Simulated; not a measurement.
Species: Ni3+. Configuration: [Ar] 3d7. All-electron calculation, scalar-relativistic Kohn-Sham, exchange-only LDA, spin-polarised, spherical densities, finite nucleus; open shells are filled with parallel spins first; Fermi nuclear charge, rms radius 3.7757 fm. Program: a radial shooting solver on a logarithmic mesh with Libxc functionals.

Local quantities along the radius. ELF = 1/(1 + alpha^2) is the electron localisation function; alpha = (tau - tau_W)/tau_unif compares the Pauli kinetic energy density with that of the uniform gas (summed over spins); r v_xc is r times the local exchange-correlation potential of spin up (hartree bohr). tau is taken from the large components.

| r (bohr) | ELF | alpha | r v_xc |
|---|---|---|---|
| 0.002562 | 1.000 | 0.01721 | -0.06160 |
| 0.002888 | 1.000 | 0.01744 | -0.06891 |
| 0.003256 | 1.000 | 0.01776 | -0.07704 |
| 0.003672 | 1.000 | 0.01817 | -0.08604 |
| 0.00414 | 1.000 | 0.01869 | -0.09601 |
| 0.004668 | 1.000 | 0.01933 | -0.1070 |
| 0.005263 | 1.000 | 0.02012 | -0.1191 |
| 0.005934 | 1.000 | 0.02109 | -0.1324 |
| 0.00669 | 1.000 | 0.02227 | -0.1470 |
| 0.007543 | 0.999 | 0.02370 | -0.1628 |
| 0.008505 | 0.999 | 0.02547 | -0.1800 |
| 0.009589 | 0.999 | 0.02764 | -0.1986 |
| 0.01081 | 0.999 | 0.03034 | -0.2185 |
| 0.01219 | 0.999 | 0.03373 | -0.2397 |
| 0.01374 | 0.999 | 0.03802 | -0.2621 |
| 0.0155 | 0.998 | 0.04354 | -0.2857 |
| 0.01747 | 0.997 | 0.05074 | -0.3100 |
| 0.0197 | 0.996 | 0.06030 | -0.3349 |
| 0.02221 | 0.995 | 0.07322 | -0.3600 |
| 0.02504 | 0.992 | 0.09104 | -0.3849 |
| 0.02824 | 0.987 | 0.1161 | -0.4089 |
| 0.03184 | 0.977 | 0.1522 | -0.4315 |
| 0.0359 | 0.960 | 0.2052 | -0.4522 |
| 0.04047 | 0.925 | 0.2841 | -0.4704 |
| 0.04563 | 0.861 | 0.4020 | -0.4858 |
| 0.05145 | 0.751 | 0.5757 | -0.4986 |
| 0.05801 | 0.599 | 0.8182 | -0.5097 |
| 0.06541 | 0.444 | 1.119 | -0.5206 |
| 0.07375 | 0.333 | 1.414 | -0.5342 |
| 0.08315 | 0.286 | 1.581 | -0.5536 |
| 0.09375 | 0.300 | 1.527 | -0.5816 |
| 0.1057 | 0.375 | 1.290 | -0.6188 |
| 0.1192 | 0.499 | 1.003 | -0.6632 |
| 0.1344 | 0.632 | 0.7627 | -0.7107 |
| 0.1515 | 0.735 | 0.6001 | -0.7563 |
| 0.1708 | 0.795 | 0.5078 | -0.7946 |
| 0.1926 | 0.816 | 0.4755 | -0.8213 |
| 0.2172 | 0.796 | 0.5066 | -0.8333 |
| 0.2448 | 0.716 | 0.6301 | -0.8303 |
| 0.2761 | 0.547 | 0.9106 | -0.8161 |
| 0.3113 | 0.336 | 1.405 | -0.8003 |
| 0.3509 | 0.211 | 1.934 | -0.7976 |
| 0.3957 | 0.203 | 1.981 | -0.8210 |
| 0.4461 | 0.308 | 1.498 | -0.8714 |
| 0.503 | 0.499 | 1.002 | -0.9361 |
| 0.5672 | 0.665 | 0.7099 | -0.9985 |
| 0.6395 | 0.752 | 0.5745 | -1.045 |
| 0.721 | 0.781 | 0.5296 | -1.068 |
| 0.8129 | 0.772 | 0.5435 | -1.065 |
| 0.9166 | 0.729 | 0.6091 | -1.035 |
| 1.033 | 0.649 | 0.7352 | -0.9825 |
| 1.165 | 0.529 | 0.9442 | -0.9118 |
| 1.314 | 0.381 | 1.274 | -0.8285 |
| 1.481 | 0.239 | 1.784 | -0.7376 |
| 1.67 | 0.132 | 2.560 | -0.6432 |
| 1.883 | 0.067 | 3.745 | -0.5488 |
| 2.123 | 0.031 | 5.609 | -0.4566 |
| 2.394 | 0.013 | 8.718 | -0.3686 |
| 2.699 | 0.005 | 14.35 | -0.2870 |
| 3.043 | 0.002 | 25.53 | -0.2140 |
| 3.431 | 0.000 | 50.09 | -0.1517 |

On this mesh the ELF has minima near r = 0.083, 0.40 bohr, which separate the shells, and maxima near 0.19 (0.82), 0.72 (0.78).

Time and hardware: the run behind this needed 0.11 s on one thread of Arm Neoverse V2. The host was shared, so the time is rough.
